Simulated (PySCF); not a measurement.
Species: C5H4ClFSe.
SMILES: `FCCC#CC(Cl)=[Se]`

The closed-shell SCF was solved with PySCF and density fitting under several settings on one GFN2-xTB geometry (grid level 2 and gas phase unless stated).

| settings | basis functions | SCF cycles | E (Eh) | HOMO (eV) | LUMO (eV) | dipole (D) |
| --- | --- | --- | --- | --- | --- | --- |
| PBE0/pcSseg-1 | 187 | 13 | -3153.3732 | -6.68 | -3.30 | 1.48 |
| PBE0/def2-SVPD | 223 | 13 | -3153.0519 | -6.70 | -3.37 | 1.54 |
| KT2/pcSseg-1 | 187 | 16 | -3171.6624 | -5.55 | -3.93 | 1.57 |

Question: Estimate the row for these settings: PBE0/6-31G*.

Answer: 
```
   settings  basis functions  SCF cycles      E (Eh)  HOMO (eV)  LUMO (eV)  dipole (D)
PBE0/6-31G*              142          13  -3153.3538      -6.53      -3.14        2.00
```

Question: Over all rows, what range does the HOMO–LUMO gap span?

Answer: From 1.62 eV (KT2/pcSseg-1) to 3.39 eV (PBE0/6-31G*). The functional of the narrowest has no exact exchange, that of the widest 25 % exact exchange.

Question: And the dipole moment?

Answer: From 1.48 D (PBE0/pcSseg-1) to 2.00 D (PBE0/6-31G*); the largest is 1.35 times the smallest, and the median is 1.56 D.

Question: Compare two rows with the functional PBE0: PBE0/6-31G* and PBE0/pcSseg-1. Which energy is lower, and by how much?

Answer: PBE0/pcSseg-1 (187 functions) lies 0.0194 Eh or 12.2 kcal/mol below PBE0/6-31G* (142 functions).

Whole jobs, the steps after the SCF included, on an Arm Neoverse V2 with one thread, no GPU, on a shared host:

| settings | work after the SCF | wall time | peak memory |
| --- | --- | --- | --- |
| PBE0/pcSseg-1 | shieldings, charges and field gradients | 30 s | 0.87 GiB |
| PBE0/def2-SVPD | 6 singlets by full TDDFT, 2 Tamm–Dancoff triplets, polarisability | 39 s | 0.91 GiB |
| KT2/pcSseg-1 | shieldings | 28 s | 0.79 GiB |
| PBE0/6-31G* | shieldings | 16 s | 0.75 GiB |

Cycle counts include a coarse-grid stage where the run had one. All basis functions are spherical, in the Pople sets too. KT2 was designed for NMR shieldings or shifts; total energies of different functionals aren't comparable.

Shape of the structure used: `[F:1][CH2:2][CH2:3][C:4]#[C:5][C:6]([Cl:7])=[Se:8]`: F1–C2–C3–C4 -177°.

One conformer stands for the species.
